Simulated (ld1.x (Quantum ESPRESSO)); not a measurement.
## Mn TM: all-electron and pseudo phase curves

- Element: Mn (Z = 25)
- Generator: ld1.x (Quantum ESPRESSO) 7.5
- Type: norm-conserving Troullier–Martins (Kleinman–Bylander form)
- Functional: PBE
- Relativity: scalar-relativistic
- Frozen core: [Ne]
- Valence charge: 15
- Reference configuration: 3s2 3p6 3d5 4s2 4p0
- Partial waves: 3s (bound): rc 1.00 bohr; 3p (bound): rc 1.05 bohr; 3d (bound): rc 1.30 bohr
- Local potential: all-electron potential smoothed inside 1.10 bohr (lloc = -1)
- Core correction: Bessel-smoothed model core, default radius (core density twice the valence density)

Occupied shells without a wave of their own: 4s. They enter only through the test configuration that unscreens the potential, and ld1.x also counts them in the model core charge.

The phase is arctan(r·u′/u) with u = r·R(r), unwrapped; energies in Ry, scanned from -8 to 5 Ry. A pole is an energy at which the radial function vanishes at the test radius. The pseudo phase is shifted by a multiple of π to meet the all-electron one at the reference energy, and phase errors are pseudo minus all-electron; the curves can meet again beyond the range given. Levels narrower than the energy grid can be missing from the lists of poles.

Task: For each channel, where are the poles, and over which energies does the pseudopotential scatter like the atom?

Result:

```tsv
channel	radius (bohr)	reference energy (Ry)	poles, all-electron	poles, pseudo	unbroken range about the reference energy with phases within 0.05 rad	phase error 1 Ry above the reference energy (rad)
s	1.40	-6.31	-5.03	-5.04	below 3.5	-0.000
p	1.40	-4.01	-2.46	-2.45	the whole range	+0.000
d	1.40	-0.50	1.45	1.49	the whole range	+0.002
```

ld1.x takes every shell without a wave as core, so the model core holds the 4s electrons as well and exchange and correlation see them twice. This cancels in the reference configuration, but the file is broken for other ones, and its errors say nothing about a proper core correction.

Phases in the p channel:

```
E (Ry)  all-electron  pseudo
 -8.00         1.204   1.205
 -7.76         1.188   1.189
 -7.52         1.170   1.171
 -7.28         1.149   1.149
 -7.04         1.124   1.124
 -6.80         1.093   1.093
 -6.56         1.056   1.056
 -6.32         1.008   1.008
 -6.08         0.947   0.947
 -5.84         0.864   0.864
 -5.60         0.747   0.747
 -5.36         0.576   0.577
 -5.12         0.322   0.322
 -4.88        -0.035  -0.035
 -4.64        -0.442  -0.442
 -4.40        -0.788  -0.788
 -4.16        -1.032  -1.032
 -3.92        -1.196  -1.196
 -3.68        -1.308  -1.308
 -3.44        -1.390  -1.389
 -3.20        -1.450  -1.450
 -2.96        -1.498  -1.498
 -2.72        -1.536  -1.536
 -2.48        -1.568  -1.568
 -2.24        -1.595  -1.594
 -2.00        -1.618  -1.618
 -1.76        -1.639  -1.638
 -1.52        -1.657  -1.657
 -1.28        -1.674  -1.673
 -1.04        -1.690  -1.689
 -0.80        -1.704  -1.704
 -0.56        -1.718  -1.717
 -0.32        -1.732  -1.731
 -0.08        -1.745  -1.744
  0.16        -1.757  -1.756
  0.40        -1.770  -1.769
  0.64        -1.783  -1.781
  0.88        -1.795  -1.794
  1.12        -1.808  -1.807
  1.36        -1.821  -1.820
  1.60        -1.835  -1.833
  1.84        -1.849  -1.847
  2.08        -1.864  -1.861
  2.32        -1.879  -1.877
  2.56        -1.896  -1.893
  2.80        -1.914  -1.910
  3.04        -1.932  -1.928
  3.28        -1.953  -1.948
  3.52        -1.975  -1.970
  3.76        -1.999  -1.993
  4.00        -2.026  -2.019
  4.24        -2.055  -2.047
  4.48        -2.088  -2.079
  4.72        -2.126  -2.115
  4.96        -2.168  -2.155
```

The run behind this needed 2.6 s on one thread (processor not recorded).
